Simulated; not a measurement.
`CB([SiH3])Cl` + `NC(F)O[SiH3]` → `FC([SiH3])O[SiH3]` + `CB(N)Cl`  (redistribution)

Gas-phase electronic energies from the program, PBE0-D4/def2-TZVP geometries. CCSD(T)/CBS is the MP2 limit (def2-TZVPP, def2-QZVPP) plus CCSD(T) − MP2 in def2-TZVPP, frozen cores. This one scheme is used for every species. DFT in def2-TZVPP. B3LYP here is the variant with VWN-RPA as its local correlation; programs differ in this. Each species was taken in one conformer, which may not be the lowest.

`CB([SiH3])Cl`:

```xyz
10

C     1.521    0.443   -0.173
B     0.086    0.089   -0.648
Si   -1.427   -0.473    0.577
Cl   -0.307    0.179   -2.360
H     1.893   -0.295    0.546
H     1.462    1.382    0.395
H     2.249    0.573   -0.976
H    -2.637    0.358    0.329
H    -1.063   -0.364    2.017
H    -1.777   -1.893    0.293
```

`NC(F)O[SiH3]`:

Cartesian coordinates in Å:
```
N -0.630 1.948 0.142
C -0.423 0.656 -0.348
F 0.598 0.605 -1.327
O -0.046 -0.167 0.677
Si 0.516 -1.713 0.449
H 0.179 2.279 0.652
H -0.872 2.594 -0.595
H -1.313 0.291 -0.875
H 1.935 -1.726 0.025
H 0.374 -2.367 1.770
H -0.319 -2.401 -0.570
```

`FC([SiH3])O[SiH3]`:

```xyz
12

F    -1.362   -0.768   -0.737
C    -0.389   -0.450    0.210
Si   -1.239    0.322    1.740
O     0.498    0.460   -0.328
Si    1.459    0.141   -1.647
H     0.118   -1.402    0.432
H    -0.197    0.603    2.760
H    -2.224   -0.648    2.282
H    -1.912    1.574    1.322
H     0.714    0.309   -2.917
H     2.571    1.115   -1.574
H     1.963   -1.255   -1.545
```

`CB(N)Cl`:

Cartesian coordinates in Å:
```
C -0.407 -0.589 0.960
B 0.450 0.222 -0.066
N 0.010 0.579 -1.334
Cl 2.098 0.735 0.393
H 0.109 -1.512 1.241
H -1.397 -0.852 0.581
H -0.535 -0.019 1.884
H 0.574 1.102 -1.983
H -0.903 0.333 -1.676
```

```
             level  ΔE (kJ/mol)  difference from CCSD(T)/CBS
            PBE-D4       -128.8                          9.8
         r2SCAN-D4       -133.2                          5.4
           PBE0-D4       -130.2                          8.4
          B3LYP-D4       -140.9                         -2.3
           ωB97X-V       -133.8                          4.8
           ωB97M-V       -141.0                         -2.4
            B2PLYP       -141.4                         -2.8
               PBE       -128.7                          9.9
            r2SCAN       -133.1                          5.5
              PBE0       -130.1                          8.5
             B3LYP       -140.6                         -2.0
     HF/def2-TZVPP       -139.1                         -0.5
    MP2/def2-TZVPP       -142.5                         -3.9
SCS-MP2/def2-TZVPP       -142.3                         -3.7
   CCSD/def2-TZVPP       -137.1                          1.5
CCSD(T)/def2-TZVPP       -136.0                          2.6
     HF/def2-QZVPP       -140.2                         -1.6
    MP2/def2-QZVPP       -144.3                         -5.7
SCS-MP2/def2-QZVPP       -144.3                         -5.7
      HF/CBS(def2)       -140.3                         -1.7
     MP2/CBS(def2)       -145.1                         -6.5
    CCSD/CBS(def2)       -139.7                         -1.1
       CCSD(T)/CBS       -138.6                            0
```

Largest T1 diagnostic among the species: 0.012.

CCSD(T)/CBS has its own doubt, a few kJ/mol and more with outer-core shells, so smaller differences from it don't rank the levels.

Wall-clock times of runs on species here (9 to 12 atoms): PBE-D4/def2-TZVPP single point (4 runs), 1.9 to 4.9 s each on 2 to 4 threads; B3LYP-D4/def2-TZVPP single point (4 runs), 3.5 to 10 s each on 2 to 4 threads; B97M-V/def2-TZVPP single point (3 runs), 4.8 to 13 s each on 2 to 4 threads; CCSD(T)/def2-QZVPP single point, 16 s on one NVIDIA H100 GPU, with 2 threads; PBE0-D4/def2-TZVP relaxation (4 runs), 18 s to 4.2 min each on 2 to 4 threads; CCSD(T)/def2-TZVPP single point (4 runs), 10 s to 4.1 min each on 2 to 4 threads, plus one NVIDIA H100 GPU for one of the runs. They ran on various AMD EPYC and Arm Neoverse processors (where recorded). Some hosts and some GPUs were shared, so the times are rough. The program was a development build.
